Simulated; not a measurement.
Ra I, configuration [Rn] 7s2.

Method: non-relativistic Kohn-Sham, TPSS, spin-polarised, spherical densities, point nucleus; meta-GGA in the generalised Kohn-Sham scheme; relativity is left out, which matters for an element this heavy; computed with a radial shooting solver on a logarithmic mesh with Libxc functionals.

Energy parts (Ry):
part                        energy
total                  -46195.4522
kinetic                 46185.6609
electron-nucleus      -109659.5336
Hartree                 18087.9242
exchange-correlation     -809.5036

Orbitals (lengths in bohr, moments of r in powers of bohr; <r^-3> diverges for s and p1/2; r(90%) holds 90 % of the orbital's charge):
orbital  occ.  eigenvalue (Ry)  r(90%)      <r>  <r^-3>
1s          2        -6733.411  0.0305  0.01719       -
2s          2        -1155.262   0.110  0.07206       -
2p          6        -1115.441  0.0980  0.06081   24460
3s          2        -285.6181   0.262   0.1801       -
3p          6        -266.4028   0.254   0.1710    5477
3d         10        -230.6474   0.229   0.1486   990.6
4s          2        -69.35808   0.552   0.3877       -
4p          6        -60.64412   0.559   0.3884    1374
4d         10        -44.50189   0.572   0.3873   225.9
4f         14        -22.35462   0.592   0.3806   55.86
5s          2        -14.38254    1.16   0.8212       -
5p          6        -11.17009    1.23   0.8629   300.4
5d         10         -5.67127    1.44   0.9845   39.46
6s          2         -2.11870    2.68    1.885       -
6p          6         -1.28283    3.08    2.142   44.05
7s          2         -0.21902    7.64    5.304       -

The highest occupied level is 7s at -2.980 eV. For comparison, the ionisation energy in NIST's Atomic Spectra Database is 5.278 eV (measured). In exact Kohn-Sham theory the highest level is minus the ionisation energy, but local and semilocal functionals leave it too shallow, through self-interaction and a potential that decays too fast; potentials with the right tail come closer. Summed over all electrons, <r^2> = 125.4 bohr^2, which gives a Langevin (diamagnetic) susceptibility term of -99.4 x 10^-6 cm^3/mol.

Timing: the calculation behind this took 0.26 s on one thread (processor not recorded).
